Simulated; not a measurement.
Reactions of CH5O3Y (`C[O][Y]([OH])[OH]`).

Program: an electronic-structure code. Geometries: PBE0-D4/def2-TZVP. ΔE: electronic, gas phase. CBS: MP2 limit from def2 TZ/QZ plus the TZ coupled-cluster correction, frozen cores. This one scheme is used for every species. DFT in def2-TZVPP. def2 core potentials past Kr. For Mo, Y outer-core shells are correlated without core-valence functions, which leaves a few kJ/mol of doubt a bond. One conformer a species, not always the lowest.

| reaction | PBE-D4 (kJ/mol) | CCSD(T)/CBS(def2) (kJ/mol) |
| --- | --- | --- |
| `C[O][Y]([OH])[OH]` + `COB(F)S` → `[OH][Y]([OH])[F]` + `COB(S)OC` | -47 | -47 |
| `C[O][Y]([OH])[OH]` + `C[SiH](N)N` → `[CH3][Y]([OH])[OH]` + `CO[SiH](N)N` | 89 | 83 |
| `C[O][Y]([OH])[OH]` + `[NH2][Al]([F])[SH]` → `C[S][Al]([NH2])[F]` + `[OH][Y]([OH])[OH]` | -30 | -34 |
| `C[O][Y]([OH])[OH]` + `PS` → `CSP` + `[OH][Y]([OH])[OH]` | -43 | -48 |
| `C[O][Y]([OH])[OH]` + `[O]=[Mo]([OH])([OH])([Cl])[Cl]` → `[OH][Y]([OH])[OH]` + `C[O][Mo](=[O])([OH])([Cl])[Cl]` | -24 | -28 |

Largest T1 diagnostic: 0.024, for `[O]=[Mo]([OH])([OH])([Cl])[Cl]`.

Wall times of runs on species here: PBE0-D4/def2-TZVP vibrational analysis (9 runs), 20 s to 2.4 min each. They ran on 2 to 4 threads of various AMD EPYC and Arm Neoverse processors (where recorded), plus one NVIDIA H100 GPU for one of the runs. Some shared hosts and GPUs; development build.
